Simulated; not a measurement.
Consider the redistribution: `[CH3][Al]([NH2])[Cl]` + `O[B-]1(Cl)OC=CC=[O+]1` → `[CH3][Al-]1([Cl])[O]C=CC=[O+]1` + `NB(O)Cl`.

Calculated with an electronic-structure code (gas phase, PBE0-D4/def2-TZVP geometries, no zero-point term in ΔE). CCSD(T)/CBS adds triple-zeta CCSD(T) − MP2 to the extrapolated MP2 energy (def2 sets, frozen cores). Functionals use def2-TZVPP. One conformer a species, not always the lowest.

| level | ΔE (kcal/mol) |
| --- | --- |
| revPBE-D4 | -36.1 |
| r2SCAN-D4 | -37.8 |
| PBE0-D4 | -37.3 |
| CAM-B3LYP-D4 | -38.7 |
| ωB97X-V | -37.4 |
| revPBE | -36.8 |
| SCS-MP2/def2-TZVPP | -37.6 |
| CCSD/CBS(def2) | -38.2 |

Question: What does CCSD(T)/CBS give? (Estimate.)

Answer: The calculation gave: -37.1 kcal/mol. The listed levels differ from it by 1.0, -0.7, -0.2, -1.6, -0.3, 0.3, -0.5, -1.1 kcal/mol.

Largest T1 diagnostic among the species: 0.017.

Leaving LDA and LC-ωPBE aside and taking each functional with its dispersion term where it has one, the values, not all of them listed here, spread over 4.8 kcal/mol, from BHLYP-D4 to PBE-D4. LDA lies +3.1 kcal/mol from PBE without D4. In def2-TZVPP, CCSD(T) changes the Hartree–Fock value by +6.7 kcal/mol (the triples alone add +1.0 kcal/mol) and MP2 changes it by +6.9 kcal/mol. At CCSD(T), def2-SVP lies −2.9 kcal/mol from the extrapolated value and def2-TZVPP +0.3 kcal/mol.

CCSD(T)/CBS has its own doubt, a few kJ/mol and more with outer-core shells, so smaller differences from it don't rank the levels.

Wall-clock times of runs on species here (7 to 14 atoms): revPBE-D4/def2-TZVPP single point (4 runs), 1.6 to 3.7 s each on 2 to 8 threads, plus one NVIDIA H100 GPU for one of the runs; PBE0-D4/def2-TZVP vibrational analysis (4 runs), 64 s to 2.8 min each on 2 to 8 threads, plus one NVIDIA H100 GPU for one of the runs. They ran on AMD EPYC 7B13 or AMD EPYC 7R13 (where recorded). Some hosts and some GPUs were shared with other jobs. The program was a development build.
